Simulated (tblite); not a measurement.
Start geometry of `N1C=C([CH+][CH]1)C(C)=O` [radical] from a force field or distance geometry (Å):
```
atom  x, y, z in Å
C1    -2.375    0.443    0.014
C2    -1.390   -0.654    0.228
O3    -1.737   -1.810    0.495
C4     0.048   -0.313    0.133
C5     1.074   -1.179    0.317
N6     2.279   -0.533    0.148
C7     2.093    0.788   -0.135
C8     0.669    0.971   -0.143
H9    -3.391    0.042    0.119
H10   -2.280    0.851   -0.990
H11   -2.250    1.230    0.761
H12    1.030   -2.237    0.540
H13    3.178   -0.983    0.243
H14    2.896    1.488   -0.299
H15    0.150    1.903   -0.338
```

What comes out of this run: GFN2-xTB geometry optimisation, gas phase in tblite 0.8.0?

```
atom  x, y, z in Å
C1    -2.3562    0.4537    0.0126
C2    -1.3725   -0.6661    0.2385
O3    -1.7066   -1.7895    0.4862
C4     0.0458   -0.2862    0.1338
C5     1.1036   -1.2045    0.3161
N6     2.2567   -0.5427    0.1547
C7     2.0067    0.7597   -0.1236
C8     0.6269    0.9563   -0.1446
H9    -3.3672    0.0651    0.1133
H10   -2.2095    0.8647   -0.9849
H11   -2.1810    1.2389    0.7463
H12    1.0420   -2.2528    0.5451
H13    3.1797   -0.9525    0.2288
H14    2.7908    1.4749   -0.2901
H15    0.1365    1.8891   -0.3390
```

The energy falls by 25.4 kJ/mol over 33 L-BFGS steps, the largest force on an atom goes from 2.58 to 0.008 eV/Å, and the atoms move by 0.052 Å rms after alignment. The bond that changes most is C4=C5 (ends: carbon bonded to 3 C; carbon bonded to C, N and H), which lengthens by 0.058 Å. Bonds longer at the end by more than 0.005 Å: 2 of 15; shorter: 9. Among the angles that change most is N6–C7–C8, from 105.0° to 108.7°. Rotational constants go from 4885, 1511, 1163 to 4886, 1565, 1194 MHz. The orientation of the end geometry is arbitrary; only internal coordinates are fixed.

Time: 0.32 s. Hardware: one thread, Arm Neoverse N1 (aarch64) (shared host).

Its GFN2-xTB frequencies are all real (lowest 60 cm⁻¹).

One conformer stands for the species.

The numbers are calculated, not measured.
